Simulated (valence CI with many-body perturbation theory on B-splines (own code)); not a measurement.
Forbidden lines of Rn XXXVII

Computed by valence CI with perturbative core correlation (CI+MBPT): four valence electrons over a frozen Dirac-Fock core [Kr] 4d10, a basis of 7 s, 7 p, 7 d, 7 f, 4 g, 2 h functions for each j, with the one-electron correlation potential Σ1 (screened to all orders), the two-electron term Σ2, the three-electron term Σ3, Breit, model QED; selected single and double excitations, second order for the rest, scaled by the run's own slope (own B-spline code, finite nucleus).

No measured spectrum was set against this ion. As an estimate, large intervals hold to a few tenths of a per cent, small ones and those within an open d or f shell to about a per cent. Excitations out of the core, of the other parity, are not computed and may begin above about 218 eV (a cautious bound); beyond it only levels of the ground parity were kept, without lifetimes.

Lines 51 to 100 of 120 in falling wavelength, among levels below 217.62 eV, chosen from the decays that carry over 1 % of a level's rate. Wavelengths and rates use the calculated energies. Electric multipoles are in the length gauge, E1 and E2 with the static RPA response of the core. Weak lines are less certain than strong ones. Lines between different terms over intervals too small for the method are left out, as are lines whose strength nearly cancels. Where a level lies close to another of its J and parity, the split of strength between their lines is uncertain.

Levels are named by their leading jj configuration (3d3/2^4 stands for four electrons in 3d with j = 3/2), which in mixed levels can hold well under half, so a name can repeat and another be missing. Letters in brackets count levels of one name in rising energy.

| λ vac (nm) | Upper | Lower | Type | A (s⁻¹) | Branch % |
| --- | --- | --- | --- | --- | --- |
| 154.8 | (4f5/2^2 4f7/2^2) J=4 [a] | (4f5/2^3 4f7/2) J=3 [a] | M1 | 2.12e+03 | 13.8 |
| 154.1 | (4f5/2^2 4f7/2^2) J=4 [b] | (4f5/2^3 4f7/2) J=5 [b] | M1 | 9.77e+02 | 13.5 |
| 153.2 | (4f5/2^2 4f7/2^2) J=5 [c] | (4f5/2^3 4f7/2) J=5 [b] | M1 | 1.97e+03 | 31.3 |
| 152.9 | (4f5/2^3 4f7/2) J=2 [b] | (4f5/2^4) J=2 | M1 | 1.22e+03 | 94.5 |
| 151.9 | (4f5/2^2 4f7/2^2) J=2 [a] | (4f5/2^3 4f7/2) J=2 [a] | M1 | 7.15e+02 | 6.0 |
| 149.6 | (4f5/2^2 4f7/2^2) J=1 [a] | (4f5/2^3 4f7/2) J=2 [b] | M1 | 4.18e+03 | 47.3 |
| 147.1 | (4f5/2^2 4f7/2^2) J=3 [a] | (4f5/2^3 4f7/2) J=2 [a] | M1 | 7.27e+03 | 62.6 |
| 145.7 | (4f5/2^2 4f7/2^2) J=2 [a] | (4f5/2^3 4f7/2) J=3 [a] | M1 | 2.85e+03 | 24.0 |
| 144.6 | (4f5/2^3 4f7/2) J=4 [c] | (4f5/2^3 4f7/2) J=3 [a] | M1 | 1.49e+02 | 3.1 |
| 141.6 | (4f5/2^2 4f7/2^2) J=3 [b] | (4f5/2^3 4f7/2) J=2 [b] | M1 | 9.08e+02 | 27.9 |
| 141.3 | (4f5/2^3 4f7/2) J=5 [b] | (4f5/2^3 4f7/2) J=5 [a] | M1 | 6.25e+02 | 26.2 |
| 141.3 | (4f5/2^2 4f7/2^2) J=3 [a] | (4f5/2^3 4f7/2) J=3 [a] | M1 | 3.43e+03 | 29.5 |
| 141.2 | (4f5/2^2 4f7/2^2) J=6 [b] | (4f5/2^3 4f7/2) J=5 [b] | M1 | 2.31e+03 | 51.7 |
| 138.1 | (4f5/2^2 4f7/2^2) J=2 [b] | (4f5/2^3 4f7/2) J=2 [a] | M1 | 8.68e+02 | 9.7 |
| 133.0 | (4f5/2^2 4f7/2^2) J=2 [b] | (4f5/2^3 4f7/2) J=3 [a] | M1 | 2.63e+02 | 2.9 |
| 132.9 | (4f5/2^2 4f7/2^2) J=3 [b] | (4f5/2^3 4f7/2) J=3 [b] | M1 | 1.09e+03 | 33.5 |
| 131.2 | (4f5/2^4) J=0 | (4f5/2^4) J=2 | E2 | 3.35e+00 | 79.1 |
| 129.3 | (4f5/2^3 4f7/2) J=1 [b] | (4f5/2^3 4f7/2) J=1 [a] | M1 | 1.03e+02 | 2.9 |
| 125.7 | (4f5/2^2 4f7/2^2) J=3 [b] | (4f5/2^3 4f7/2) J=2 [a] | M1 | 2.82e+02 | 8.7 |
| 125.6 | (4f5/2^2 4f7/2^2) J=2 [a] | (4f5/2^3 4f7/2) J=1 [a] | M1 | 5.28e+03 | 44.5 |
| 124.9 | (4f5/2^2 4f7/2^2) J=4 [a] | (4f5/2^3 4f7/2) J=4 [a] | M1 | 5.47e+03 | 35.6 |
| 124.8 | (4f5/2^2 4f7/2^2) J=6 [a] | (4f5/2^3 4f7/2) J=5 [a] | M1 | 1.26e+04 | 90.7 |
| 123.8 | (4f5/2^3 4f7/2) J=4 [a] | (4f5/2^4) J=4 | M1 | 6.62e+03 | 97.0 |
| 121.6 | (4f5/2^2 4f7/2^2) J=2 [c] | (4f5/2^3 4f7/2) J=2 [b] | M1 | 3.19e+02 | 2.5 |
| 121.5 | (4f5/2^2 4f7/2^2) J=3 [b] | (4f5/2^3 4f7/2) J=3 [a] | M1 | 3.51e+02 | 10.8 |
| 121.2 | (4f5/2^2 4f7/2^2) J=9 | (4f5/2^3 4f7/2) J=8 | M1 | 5.45e+03 | 96.2 |
| 119.1 | (4f5/2^2 4f7/2^2) J=4 [b] | (4f5/2^3 4f7/2) J=3 [b] | M1 | 7.17e+02 | 9.9 |
| 118.8 | (4f5/2^3 4f7/2) J=6 [b] | (4f5/2^3 4f7/2) J=7 | M1 | 4.98e+02 | 30.5 |
| 118.2 | (4f5/2^3 4f7/2) J=4 [c] | (4f5/2^3 4f7/2) J=4 [a] | M1 | 3.73e+03 | 77.5 |
| 116.0 | (4f5/2^2 4f7/2^2) J=2 [b] | (4f5/2^3 4f7/2) J=1 [a] | M1 | 3.16e+03 | 35.4 |
| 116.0 | (4f5/2^2 4f7/2^2) J=3 [a] | (4f5/2^3 4f7/2) J=4 [a] | M1 | 2.18e+02 | 1.9 |
| 115.7 | (4f5/2^2 4f7/2^2) J=2 [d] | (4f5/2^3 4f7/2) J=2 [b] | M1 | 2.16e+03 | 29.6 |
| 115.1 | (4f5/2^2 4f7/2^2) J=2 [c] | (4f5/2^3 4f7/2) J=3 [b] | M1 | 4.27e+03 | 33.6 |
| 114.9 | (4f5/2^3 4f7/2) J=4 [b] | (4f5/2^3 4f7/2) J=5 [a] | M1 | 3.13e+02 | 9.2 |
| 114.3 | (4f5/2^2 4f7/2^2) J=5 [a] | (4f5/2^3 4f7/2) J=4 [a] | M1 | 4.67e+03 | 56.6 |
| 113.0 | (4f5/2^2 4f7/2^2) J=5 [a] | (4f5/2^3 4f7/2) J=6 [a] | M1 | 9.97e+02 | 12.1 |
| 111.7 | (4f5/2^2 4f7/2^2) J=1 [a] | (4f5/2^3 4f7/2) J=1 [a] | M1 | 4.52e+03 | 51.1 |
| 110.7 | (4f5/2^2 4f7/2^2) J=5 [b] | (4f5/2^3 4f7/2) J=4 [a] | M1 | 2.20e+03 | 38.9 |
| 110.2 | (4f5/2^2 4f7/2^2) J=8 [b] | (4f5/2^3 4f7/2) J=7 | M1 | 2.76e+03 | 81.8 |
| 109.8 | (4f5/2^2 4f7/2^2) J=4 [b] | (4f5/2^3 4f7/2) J=3 [a] | M1 | 3.17e+03 | 43.9 |
| 109.7 | (4f5/2^2 4f7/2^2) J=2 [c] | (4f5/2^3 4f7/2) J=2 [a] | M1 | 4.52e+03 | 35.6 |
| 106.4 | (4f5/2^2 4f7/2^2) J=2 [c] | (4f5/2^3 4f7/2) J=3 [a] | M1 | 1.26e+03 | 10.0 |
| 104.0 | (4f5/2^3 4f7/2) J=6 [b] | (4f5/2^3 4f7/2) J=6 [a] | M1 | 4.95e+02 | 30.3 |
| 104.0 | (4f5/2^3 4f7/2) J=3 [a] | (4f5/2^4) J=4 | M1 | 1.59e+03 | 61.7 |
| 102.3 | (4f5/2^2 4f7/2^2) J=3 [b] | (4f5/2^3 4f7/2) J=4 [a] | M1 | 3.34e+02 | 10.3 |
| 101.9 | (4f5/2^2 4f7/2^2) J=2 [d] | (4f5/2^3 4f7/2) J=3 [a] | M1 | 1.55e+03 | 21.2 |
| 97.76 | (4f5/2^2 4f7/2^2) J=0 [a] | (4f5/2^3 4f7/2) J=1 [a] | M1 | 2.64e+03 | 94.0 |
| 96.84 | (4f5/2^3 4f7/2) J=3 [b] | (4f5/2^4) J=4 | M1 | 8.29e+02 | 12.5 |
| 95.26 | (4f5/2^2 4f7/2^2) J=2 [c] | (4f5/2^3 4f7/2) J=1 [a] | M1 | 1.53e+03 | 12.1 |
| 93.90 | (4f5/2^2 4f7/2^2) J=4 [b] | (4f5/2^3 4f7/2) J=4 [a] | M1 | 1.60e+03 | 22.2 |

Cost: the calculation behind this needed 3.6 min (wall time) on one thread of Intel Xeon at 2.3 GHz. The host was shared with other jobs.
